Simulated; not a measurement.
Species: Zn2+. Configuration: [Ar] 3d10. Method: scalar-relativistic Kohn-Sham, SCAN, spin-unpolarised, spherical densities, finite nucleus; meta-GGA in the generalised Kohn-Sham scheme; Fermi nuclear charge, rms radius 3.9283 fm; computed with a radial shooting solver on a logarithmic mesh with Libxc functionals.

Radial electron density D(r) = 4 pi r^2 rho(r):

| r (bohr) | D(r) (e/bohr) |
|---|---|
| 0.004987 | 4.745 |
| 0.006545 | 7.348 |
| 0.008591 | 11.05 |
| 0.01128 | 16.01 |
| 0.01492 | 22.25 |
| 0.01958 | 28.69 |
| 0.02571 | 34.09 |
| 0.03374 | 36.62 |
| 0.04429 | 35.25 |
| 0.05813 | 31.36 |
| 0.07631 | 29.21 |
| 0.1002 | 32.66 |
| 0.1315 | 39.67 |
| 0.1726 | 41.59 |
| 0.2265 | 33.15 |
| 0.2973 | 22.04 |
| 0.3902 | 19.79 |
| 0.5122 | 24.04 |
| 0.6723 | 23.24 |
| 0.8825 | 15.42 |
| 1.168 | 7.166 |
| 1.533 | 2.670 |
| 2.012 | 0.8044 |
| 2.641 | 0.1768 |
| 3.466 | 0.02316 |
| 4.549 | 0.001447 |

D(r) has 3 maxima, at r = 0.0351, 0.159, 0.573 bohr, and minima at 0.0751, 0.357 bohr, inside which lie 2.09, 10.87 electrons.

Time and hardware: the calculation behind this took 0.12 s of wall time on one thread (processor not recorded).
